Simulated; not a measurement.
The mercury ion Hg49+, 31 electrons, occupied as [Ar] 3d10 4s2 4p1. Calculated with a radial shooting solver on a logarithmic mesh with Libxc functionals: scalar-relativistic Kohn-Sham, HCTH/407, spin-polarised, spherical densities, point nucleus; open shells are filled with parallel spins first (spin-orbit coupling, left out, can overturn this in heavy ions).

Normalised radial functions P(r) = r R(r), r in bohr:

```
   r/bohr * 4s down, o 4p down (the largest magnitude, 2.05, reaches the edge; | marks zero, & curves that meet)
 0.002064                             o    *
 0.002327                             o    *
 0.002624                             o     *
 0.002958                             |o    *
 0.003309                             |o    *
 0.003731                             |o     *
 0.004207                             |o     *
 0.004743                             |o     *
 0.005348                             | o    *
 0.006029                             | o     *
 0.006798                             | o     *
 0.007665                             |  o    *
 0.008642                             |  o   *
 0.009666                             |   o  *
   0.0109                             |   o *
  0.01229                             |    o*
  0.01385                             |   * o
  0.01562                             |  *   o
  0.01761                             |*      o
  0.01986                             *        o
  0.02239                           * |         o
  0.02525                        *    |         o
  0.02824                      *      |          o
  0.03184                    *        |           o
   0.0359                   *         |           o
  0.04047                  *          |          o
  0.04563                 *           |         o
  0.05145                  *          |        o
  0.05801                    *        |     o
  0.06541                       *     |  o
  0.07375                           *o|
  0.08249                        o    | *
    0.093                    o        |      *
   0.1049                o            |           *
   0.1182             o               |              *
   0.1333            o                |                *
   0.1503              o              |               *
   0.1695                  o          |           *
   0.1911                        o    |    *
   0.2154                          *  | o
    0.241                 *           |         o
   0.2717         *                   |                 o
   0.3063    *                        |                      o
   0.3454  *                          |                         o
   0.3894   *                         |                        o
   0.4391        *                    |                     o
    0.495             *               |                o
   0.5582                   *         |           o
   0.6293                       *     |      o
   0.7039                          *  |   o
   0.7936                            *| o
   0.8948                             *o
    1.009                             &
    1.138                             &
```

4s down: eigenvalue -2901.5 eV, 3 radial nodes at r = 0.0194, 0.0784, 0.206 bohr, <r> = 0.352 bohr, 90 % of the charge inside 0.497 bohr. 4p down (empty): eigenvalue -2678.2 eV, 2 radial nodes at r = 0.0715, 0.208 bohr, <r> = 0.362 bohr, 90 % of the charge inside 0.515 bohr.

Timing: the run behind this took 0.16 s of wall time on one thread of Arm Neoverse V2. The host was shared with other jobs.
